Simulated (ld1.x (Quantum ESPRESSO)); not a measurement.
# u(r) = r·R(r): atom against pseudo-atom (thorium)

Columns: radius, all-electron u(r) and pseudo u(r) of the 6d shell (level -3.10 eV) of thorium in the configuration [Xe] 4f14 5d10 6s2 5f0 6p6 6d2 7s2 7p0; Wu–Cohen, scalar-relativistic, TM scheme, ld1.x (Quantum ESPRESSO) 7.5.

```
r (bohr)  all-electron   pseudo
   0.210       -0.1172  -0.0020
   0.420       -0.0177  -0.0154
   0.630        0.2579  -0.0488
   0.840        0.2507  -0.1060
   1.050        0.0759  -0.1852
   1.260       -0.1339  -0.2788
   1.470       -0.3161  -0.3760
   1.680       -0.4517  -0.4654
   1.890       -0.5414  -0.5374
   2.100       -0.5928  -0.5870
   2.310       -0.6152  -0.6131
   2.520       -0.6169  -0.6184
   2.730       -0.6045  -0.6076
   2.940       -0.5829  -0.5859
   3.150       -0.5557  -0.5576
   3.360       -0.5252  -0.5261
   3.570       -0.4930  -0.4933
   3.780       -0.4604  -0.4604
   3.990       -0.4280  -0.4280
   4.200       -0.3963  -0.3963
   4.410       -0.3657  -0.3657
   4.620       -0.3362  -0.3362
   4.830       -0.3081  -0.3081
   5.040       -0.2815  -0.2815
   5.250       -0.2565  -0.2565
   5.460       -0.2331  -0.2331
```

(1) How many radial nodes do the two functions have?

(2) At about which radius was the pseudo-wave matched?

(3) Is the pseudo-wave norm-conserving?

## Answers

(1) The all-electron 6d function has n − l − 1 = 3 (the table is too coarse to show those close to the nucleus); the pseudo-wave has 0, since the states of the same l below it are removed with the core.

(2) 4.20 bohr. The columns agree to 0.0005 from 3.57 bohr on; several derivatives are matched, so the curves merge somewhat inside the radius.

(3) Yes: the TM scheme keeps the norm inside the radius equal to the all-electron one, which fixes the energy derivative of the logarithmic derivative at the level.

Time and hardware: the calculation behind this took 4.2 s of wall time on one thread (processor not recorded).
